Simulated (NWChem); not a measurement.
# C$_{5}$H$_{4}$O; SMILES C#CC1=CCO1

```xyz
10

C     -0.0621     2.6724     0.0000
C      0.0137     1.4618     0.0000
C      0.1092     0.0494     0.0000
C      1.0669    -0.9029     0.0000
C     -0.0611    -1.8905     0.0000
O     -0.9935    -0.7782     0.0000
H     -0.1299     3.7452     0.0000
H      2.1520    -0.9351     0.0000
H     -0.1921    -2.5072    -0.9040
H     -0.1921    -2.5072     0.9040
```
Atoms are numbered in this order, from 1.

All runs: NWChem. Pople sets run with spherical d functions. The geometry was optimised at PBE0/def2-SVP. Level: M05-2X/6-31G* with COSMO at NWChem's default radii, gas-phase geometry; rows give the dielectric constant.

```json
[
 {"dielectric constant": "2.0", "electrostatic solvation energy (kcal/mol)": "-2.6", "dipole in solution (D)": "1.66"},
 {"dielectric constant": "2.4", "electrostatic solvation energy (kcal/mol)": "-3.1", "dipole in solution (D)": "1.70"},
 {"dielectric constant": "7.6", "electrostatic solvation energy (kcal/mol)": "-4.8", "dipole in solution (D)": "1.86"},
 {"dielectric constant": "20.7", "electrostatic solvation energy (kcal/mol)": "-5.3", "dipole in solution (D)": "1.92"},
 {"dielectric constant": "46.7", "electrostatic solvation energy (kcal/mol)": "-5.5", "dipole in solution (D)": "1.93"}
]
```
